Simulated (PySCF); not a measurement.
# Bh(91+): ionisation energy

Bh(91+) [Ne] 3s2 3p4 (3P) → Bh(92+) [Ne] 3s2 3p3 (4S), as a difference of total energies. All numbers are calculated (PySCF 2.14, the spin-free X2C one-electron Hamiltonian (Gaussian nucleus), in an uncontracted even-tempered set (16 s from 36 bohr⁻², ratio 2.5; 13 p from 47 bohr⁻², ratio 2.5; 4 d from 180 bohr⁻², ratio 2.7; 4 f from 280 bohr⁻², ratio 2.7)). Correlated levels: outer shells: 1s2 frozen; virtual orbitals above 40 to 60 times the deepest correlated orbital energy dropped. The calculations carry no spin-orbit coupling.

| method | ionisation energy (eV) |
| --- | --- |
| UHF | 14920.5 |
| LDA | 14921.7 |
| PBE | 14925.1 |
| PBE0 | 14924.5 |
| r2SCAN | 14924.7 |
| B2PLYP | 14924.1 |
| TPSSh | 14925.7 |
| MP2 (outer shells) | 14922.1 |
| SCS-MP2 (outer shells) | 14922.1 |

Spin-orbit coupling is strong in these open shells (close to jj coupling). The scalar numbers leave it out and a first-order estimate fails, so it can dominate the gap to the real levels.

The ground level that NIST lists for one species does not belong to the high-spin term computed here, so part of any gap is the choice of state.

Breit and QED terms and the two-electron picture change are absent.

For comparison: 14300 ± 300 eV (theoretical estimate listed by NIST; NIST Atomic Spectra Database, ionization energies).
